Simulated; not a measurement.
Yb V, 66 electrons, occupied as [Kr] 4d10 4f12 5s2 5p5 6p1 (not the ground configuration).

Method: Dirac Kohn-Sham, PBE, spin-unpolarised, spherical densities, finite nucleus; open shells are shared between the two j in proportion to 2j + 1; Fermi nuclear charge, rms radius 5.3108 fm; computed with a radial shooting solver on a logarithmic mesh with Libxc functionals.

Energy parts (eV):
| part | energy |
|---|---|
| total | -382840.60 |
| kinetic | 425218.69 |
| electron-nucleus | -946528.83 |
| Hartree | 146421.91 |
| exchange-correlation | -7952.38 |

Orbitals (lengths in bohr, moments of r in powers of bohr):
| orbital | occ. | eigenvalue (eV) | <1/r> | <r^2> |
|---|---|---|---|---|
| 1s1/2 | 2 | -61213.69 | 80.61 | 0.0005301 |
| 2s1/2 | 2 | -10418.84 | 19.46 | 0.008153 |
| 2p1/2 | 2 | -9941.746 | 19.44 | 0.005860 |
| 2p3/2 | 4 | -8894.827 | 16.69 | 0.007073 |
| 3s1/2 | 2 | -2399.187 | 7.134 | 0.05360 |
| 3p1/2 | 2 | -2188.376 | 7.050 | 0.04945 |
| 3p3/2 | 4 | -1966.197 | 6.345 | 0.05620 |
| 3d3/2 | 4 | -1606.965 | 6.233 | 0.04402 |
| 3d5/2 | 6 | -1558.434 | 6.062 | 0.04589 |
| 4s1/2 | 2 | -523.8024 | 2.990 | 0.2680 |
| 4p1/2 | 2 | -438.3752 | 2.881 | 0.2786 |
| 4p3/2 | 4 | -387.8061 | 2.637 | 0.3154 |
| 4d3/2 | 4 | -247.0926 | 2.419 | 0.3511 |
| 4d5/2 | 6 | -237.8280 | 2.360 | 0.3653 |
| 4f5/2 | 5.14286 | -65.6453 | 1.867 | 0.5916 |
| 4f7/2 | 6.85714 | -64.1559 | 1.842 | 0.6093 |
| 5s1/2 | 2 | -110.3315 | 1.164 | 1.487 |
| 5p1/2 | 1.66667 | -85.3148 | 1.050 | 1.790 |
| 5p3/2 | 3.33333 | -77.7297 | 0.9715 | 2.036 |
| 5d3/2 | 0 | -43.7967 | 0.7338 | 3.476 |
| 5d5/2 | 0 | -42.9400 | 0.7187 | 3.607 |
| 6s1/2 | 0 | -37.4725 | 0.4985 | 7.490 |
| 6p1/2 | 0.333333 | -30.7632 | 0.4419 | 9.491 |
| 6p3/2 | 0.666667 | -29.2378 | 0.4200 | 10.42 |

The highest occupied level is 6p3/2 at -29.238 eV. The configuration is held as typed, so some empty levels lie below it. Summed over all electrons, <r^2> = 36.97 bohr^2, which gives a Langevin (diamagnetic) susceptibility term of -29.3 x 10^-6 cm^3/mol.

Time and hardware: the run behind this took 0.17 s (wall time) on one thread of Arm Neoverse V2. The host was shared, so the time is rough.
